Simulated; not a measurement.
Gas-phase electronic energies from the program, PBE0-D4/def2-TZVP geometries. CCSD(T)/CBS adds triple-zeta CCSD(T) − MP2 to the extrapolated MP2 energy (def2 sets, frozen cores). Functionals use def2-TZVPP. B3LYP here is the variant with VWN-RPA as its local correlation; programs differ in this. For Ga outer-core shells are correlated without core-valence functions, which leaves a few kJ/mol of doubt a bond. Scalar relativity is left out up to krypton. Each species was taken in one conformer, which may not be the lowest.

Consider the redistribution: `N=C[Si](N)(O)F` + `[CH3][Ga]([F])[SiH3]` → `C[Si](N)(O)F` + `N=[CH][Ga]([F])[SiH3]`.

| level | ΔE (kJ/mol) | difference from CCSD(T)/CBS |
| --- | --- | --- |
| PBE-D4 | 4.1 | -3.4 |
| r2SCAN-D4 | 4.6 | -2.9 |
| PBE0-D4 | 5.6 | -1.9 |
| B3LYP-D4 | 3.9 | -3.6 |
| ωB97X-V | 5.8 | -1.7 |
| ωB97M-V | 5.8 | -1.7 |
| B2PLYP | 4.8 | -2.7 |
| PBE | 3.9 | -3.6 |
| r2SCAN | 4.5 | -3.0 |
| PBE0 | 5.5 | -2.0 |
| B3LYP | 3.7 | -3.8 |
| HF/def2-TZVPP | 3.3 | -4.2 |
| MP2/def2-TZVPP | 6.7 | -0.8 |
| SCS-MP2/def2-TZVPP | 5.8 | -1.7 |
| CCSD/def2-TZVPP | 5.5 | -2.0 |
| CCSD(T)/def2-TZVPP | 5.5 | -2.0 |
| HF/def2-QZVPP | 3.5 | -4.0 |
| MP2/def2-QZVPP | 7.9 | 0.4 |
| SCS-MP2/def2-QZVPP | 6.9 | -0.6 |
| HF/CBS(def2) | 3.5 | -4.0 |
| MP2/CBS(def2) | 8.6 | 1.1 |
| CCSD/CBS(def2) | 7.4 | -0.1 |
| CCSD(T)/CBS | 7.5 | 0 |

Largest T1 diagnostic among the species: 0.015.

CCSD(T)/CBS has its own doubt, a few kJ/mol and more with outer-core shells, so smaller differences from it don't rank the levels.

Wall-clock times of runs on species here (10 to 11 atoms): PBE-D4/def2-TZVPP single point (4 runs), 1.2 to 2.8 s each; B3LYP-D4/def2-TZVPP single point (4 runs), 2.2 to 5.5 s each; MP2/def2-QZVPP single point (4 runs), 11 to 28 s each; CCSD(T)/def2-TZVPP single point (4 runs), 41 s to 5.2 min each. They ran on 4 threads of various Arm Neoverse and Intel Xeon processors (where recorded). Some hosts were shared, and the program was a development build.
